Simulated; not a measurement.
Reactions of C2H8BGa (`B[CH2][GaH][CH3]`).

Gas-phase electronic energies from the program, PBE0-D4/def2-TZVP geometries. CBS: MP2 limit from def2 TZ/QZ plus the TZ coupled-cluster correction, frozen cores. This one scheme is used for every species. DFT in def2-TZVPP. For Ga outer-core shells are correlated without core-valence functions, which leaves a few kJ/mol of doubt a bond. Scalar relativity is left out up to krypton. Each species was taken in one conformer, which may not be the lowest.

```
                                                                                   reaction  CCSD(T)/CBS(def2) (kJ/mol)
`B[CH2][GaH][CH3]` + `[CH3][Al]([CH3])[NH2]` → `[BH2][Al]([CH3])[NH2]` + `C[CH2][GaH][CH3]`                         132
                                     `B[CH2][GaH][CH3]` + CH₃NH₂ → `C[NH][GaH][CH3]` + `BC`                           ?
                      `B[CH2][GaH][CH3]` + `B[NH][AlH2]` → `[CH3][GaH2]` + `BC[N](B)[AlH2]`                         119
                            `B[CH2][GaH][CH3]` + `C=C=C=S` → `BC=C=C=S` + `[CH3][GaH][CH3]`                          21
                                        `B[CH2][GaH][CH3]` + H–F → `[CH3][GaH][CH2]F` + BH₃                         165
                                       `B[CH2][GaH][CH3]` + `C=N` → `BCN=C` + `[CH3][GaH2]`                          94
                            `B[CH2][GaH][CH3]` + `BCC(C)C` → `BCC(B)C` + `C[CH2][GaH][CH3]`                           ?
                                     `B[CH2][GaH][CH3]` + `NCF` → `[CH3][GaH][NH]CF` + `BC`                         -27
           `B[CH2][GaH][CH3]` + `[CH2]1[NH][AlH]1` → `B[N]1[CH2][AlH]1` + `[CH3][GaH][CH3]`                           ?
                                     `B[CH2][GaH][CH3]` + `CCC` → `CC(C)C` + `B[CH2][GaH2]`                          34
```

**Question.** Fill in the missing values. (An estimate is asked.)

**Answer.** Computed: `B[CH2][GaH][CH3]` + CH₃NH₂ → `C[NH][GaH][CH3]` + `BC`: -29.4 kJ/mol; `B[CH2][GaH][CH3]` + `BCC(C)C` → `BCC(B)C` + `C[CH2][GaH][CH3]`: +46.0 kJ/mol; `B[CH2][GaH][CH3]` + `[CH2]1[NH][AlH]1` → `B[N]1[CH2][AlH]1` + `[CH3][GaH][CH3]`: -96.6 kJ/mol.

Largest T1 diagnostic: 0.019, for `C=C=C=S`.

Wall times of runs on species here (2 to 16 atoms): PBE0-D4/def2-TZVPP single point (27 runs), 0.15 to 3.9 s each; PBE0-D4/def2-TZVP relaxation (27 runs), 0.76 to 76 s each; CCSD(T)/def2-TZVPP single point (27 runs), 0.25 s to 16 min each; PBE0-D4/def2-TZVP vibrational analysis (23 runs), 1.2 s to 4.3 min each. They ran on 2 to 4 threads of various AMD EPYC, Arm Neoverse and Intel Xeon processors (where recorded). Some hosts were shared with other jobs. The program was a development build.
